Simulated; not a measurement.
Polarisabilities and homonuclear dispersion coefficients (atomic units). Method: scalar-relativistic Kohn-Sham, LDA (Slater exchange, VWN5 correlation), spin-polarised, spherical densities, finite nucleus; open shells are filled with parallel spins first (spin-orbit coupling, left out, can overturn this in heavy ions); Fermi nuclear charge, rms radius of each element as measured or else 0.836 A^(1/3) + 0.57 fm; computed with a radial shooting solver on a logarithmic mesh with Libxc functionals. Response by self-consistent Sternheimer equations with the Hartree and adiabatic LDA kernel, the relativistic mass of each level held fixed and spin-orbit coupling left out. For heavy and open-shell atoms this level of theory can miss by tens of per cent. "Uncoupled" leaves out the induced potential. Quadrupole and octupole values are given only where no p, d or f shell is open.

| species | configuration | alpha1 (bohr^3) | alpha1, uncoupled | alpha2 (bohr^5) | alpha3 (bohr^7) | C6 | C8 | recommended alpha1 |
|---|---|---|---|---|---|---|---|---|
| Fr | [Rn] 7s1 | 287.3 | 346.0 | 9511 | 305800 | 4595 | 765300 | 317.8 +/- 2.4 |
| Hs | [Rn] 5f14 6d6 7s2 | 45.77 | 96.99 | - | - | 574.2 | - | 36 +/- 4 |
| Zn2+ | [Ar] 3d10 | 2.998 | 3.830 | 10.30 | 37.33 | 8.113 | 99.80 | - |
| Ar2+ | [Ne] 3s2 3p4 | 4.821 | 7.791 | - | - | 16.90 | - | - |

Recommended values: Schwerdtfeger and Nagle, table of static dipole polarisabilities (2023 update), measured or computed.

Time and hardware: 4 timed runs behind this needed 0.88 to 5 s of wall time each, on one thread (processor not recorded).
